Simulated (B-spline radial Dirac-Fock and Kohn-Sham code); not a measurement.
**L1 emission of Bk²⁺**

System: the Bk²⁺ ion in the configuration [Rn] 5f9.

Input of the calculation (task.json; shells as n, l, electrons):

```json
{"items": [{
  "Z": 97,
  "q": 2,
  "cfg": [[1, 0, 2], [2, 0, 2], [2, 1, 6], [3, 0, 2], [3, 1, 6], [3, 2, 10], [4, 0, 2], [4, 1, 6], [4, 2, 10], [4, 3, 14], [5, 0, 2], [5, 1, 6], [5, 2, 10], [5, 3, 9], [6, 0, 2], [6, 1, 6]],
  "A": 247,
  "rrms": 5.8153,
  "do": ["binding", "quiet", "decay"],
  "holes": ["K", "L1", "L2", "L3", "M1", "M2", "M3", "M4", "M5", "N1", "N2", "N3", "N4", "N5", "N6", "N7"]
}]}
```

Run with: `python xray_run.py task.json out`

Calculated with a radial B-spline solver, using independent-particle rates on relativistic LDA orbitals of the hole state (multipoles up to L = 3, Coulomb Auger matrix elements, transition energies from Dirac-Fock).

```tsv
line	multipole	energy (eV)	width (meV)	share (%)
L1-L3	E1	5832.0	238	7.38
L1-M2	E1	19119.0	1150	35.8
L1-M3	E1	20281.5	872	27.0
L1-M4	E2	20911.3	59.8	1.85
L1-M5	E2	21137.0	88.7	2.75
L1-N2	E1	23698.3	316	9.80
L1-N3	E1	24012.0	282	8.74
L1-N4	E2	24307.0	10.5	0.324
L1-N5	E2	24363.6	16.9	0.523
L1-O2	E1	24938.6	81.8	2.54
L1-O3	E1	25016.0	74.4	2.31
L1-O4	E2	25131.2	2.05	0.0636
L1-O5	E2	25142.9	3.35	0.104
L1-P2	E1	25233.2	14.1	0.438
L1-P3	E1	25246.0	11.7	0.361
```

The listed lines hold 100.0 % of the radiative rate. The radiative width is 3.23 eV in the length form and 3.26 eV in the velocity form; the two differ because the transition energies are not eigenvalue differences of the potential that gave the orbitals.
